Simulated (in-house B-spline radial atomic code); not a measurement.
Configurations of At III (At2+), with energies counted from [Xe] 4f14 5d10 6s2 (6p1/2)2 (6p3/2)1. All numbers are computed (Dirac-Hartree-Fock, average of each configuration as written; Fermi nucleus of rms radius 5.53912 fm) with a radial B-spline atomic code at the basis-set limit, not measured. Energies include first-order Breit, QED and recoil terms.

Occupations are held fixed; configurations that lie above the ionisation limit could autoionise.

```tsv
configuration	E - E(ref) (eV)	highest orbital	its <r> (bohr)
[Xe] 4f14 5d10 6s2 (6p1/2)1 (6p3/2)2	3.2898	6p3/2	2.442
[Xe] 4f14 5d10 6s1 (6p1/2)1 (6p3/2)2 (8g9/2)1	43.124	8g9/2	28.52
[Xe] 4f14 5d10 6s1 (6p3/2)3 (9p1/2)1	45.167	9p1/2	13.82
[Xe] 4f14 (5d3/2)3 (5d5/2)6 6s2 (6p3/2)3 (6d5/2)1	62.079	6d5/2	3.504
[Xe] 4f14 (5d3/2)4 (5d5/2)5 6s2 (6p1/2)1 (6p3/2)2 (9f5/2)1	65.571	9f5/2	25.89
[Kr] 4d10 4f14 5s2 (5p1/2)1 (5p3/2)4 5d10 6s2 (6p3/2)3 7s1	167.95	7s1/2	4.26
[Xe] (4f5/2)5 (4f7/2)8 5d10 6s2 (6p1/2)1 (6p3/2)2 (6g9/2)1	233.71	6g9/2	14.59
```

(1) Order these further configurations by energy, lowest first.
A. [Xe] 4f14 (5d3/2)4 (5d5/2)5 6s2 (6p1/2)2 (6p3/2)1 10s1
B. [Kr] (4d3/2)4 (4d5/2)5 4f14 5s2 5p6 5d10 6s2 (6p1/2)1 (6p3/2)2 (10f7/2)1
C. [Kr] (4d3/2)4 (4d5/2)5 4f14 5s2 5p6 5d10 6s2 (6p1/2)1 (6p3/2)2 (7f7/2)1
D. [Kr] (4d3/2)4 (4d5/2)5 4f14 5s2 5p6 5d10 (5g7/2)1 6s2 (6p1/2)2 (6p3/2)1
E. [Xe] 4f14 5d10 6s2 (6p3/2)3

(2) How far above the reference does [Xe] 4f14 5d10 6s2 (6p1/2)2 7s1 lie?

(3) How far above the reference does [Xe] (4f5/2)6 (4f7/2)7 5d10 6s2 (6p1/2)1 (6p3/2)2 (7g9/2)1 lie?

Results:

(1) E (7.4 eV), A (60.176 eV), D (526.22 eV), C (531.21 eV), B (533.54 eV).

(2) 11.283 eV; its least bound orbital is 7s1/2 with <r> = 4.45 bohr.

(3) 228.35 eV; its least bound orbital is 7g9/2 with <r> = 21.06 bohr.

Time and hardware: 15 timed runs behind this needed 2.4 to 8.6 s of wall time each (median 2.9 s), on one thread (processor not recorded).
